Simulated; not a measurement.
Task: Rn3+, 83 electrons, occupied as [Xe] 4f14 5d10 6s1.5 6p3.5 (fractional occupations, a model configuration). Calculated with a radial shooting solver on a logarithmic mesh with Libxc functionals: scalar-relativistic Kohn-Sham, BLYP, spin-polarised, spherical densities, point nucleus; open shells are filled with parallel spins first (spin-orbit coupling, left out, can overturn this in heavy ions). Some entries of the table are withheld. Estimate them.

| orbital | occ. | eigenvalue (eV) | r(max) (bohr) |
|---|---|---|---|
| 1s up | 1 | -98694.13 | 0.009115 |
| 1s down | 1 | -98694.04 | 0.009115 |
| 2s up | 1 | -17998.09 | 0.05338 |
| 2s down | 1 | -17998.04 | 0.05338 |
| 2p up | 3 | -15259.75 | 0.04490 |
| 2p down | 3 | -15259.68 | 0.04490 |
| 3s up | 1 | -4438.093 | 0.1507 |
| 3s down | 1 | -4438.034 | 0.1507 |
| 3p up | 3 | -3664.212 | 0.1519 |
| 3p down | 3 | -3664.148 | 0.1519 |
| 3d up | 5 | -2924.543 | 0.1239 |
| 3d down | 5 | -2924.483 | 0.1239 |
| 4s up | 1 | -1082.258 | 0.3373 |
| 4s down | 1 | -1082.160 | 0.3373 |
| 4p up | 3 | -829.0061 | 0.3576 |
| 4p down | 3 | -828.9023 | 0.3577 |
| 4d up | 5 | -551.3774 | 0.3621 |
| 4d down | 5 | -551.2615 | 0.3621 |
| 4f up | 7 | -248.7622 | 0.3206 |
| 4f down | 7 | -248.6360 | 0.3206 |
| 5s up | 1 | -233.6862 | 0.7190 |
| 5s down | 1 | -233.4262 | 0.7191 |
| 5p up | 3 | -159.6800 | 0.8001 |
| 5p down | 3 | -159.4041 | 0.8003 |
| 5d up | 5 | -78.0122 | 0.9342 |
| 5d down | 5 | -77.4761 | 0.9330 |
| 6s up | 1 | -52.1392 | 1.618 |
| 6s down | 0.5 | -50.1913 | 1.605 |
| 6p up | 3 | -35.7009 | 1.936 |
| 6p down | 0.5 | -33.6688 | 1.934 |
| 6d up | 0 | -19.0841 | (1) |
| 7s up | 0 | -18.7394 | 3.577 |
| 7s down | 0 | -18.2287 | 3.647 |
| 6d down | 0 | -17.8682 | (2) |
| 5f up | 0 | -15.5861 | 1.792 |
| 5f down | 0 | -14.1231 | 1.747 |

Result: 
(1) 6d up r(max) (bohr): 2.687
(2) 6d down r(max) (bohr): 2.793

Cost: the run behind this took 0.48 s on one thread (processor not recorded).
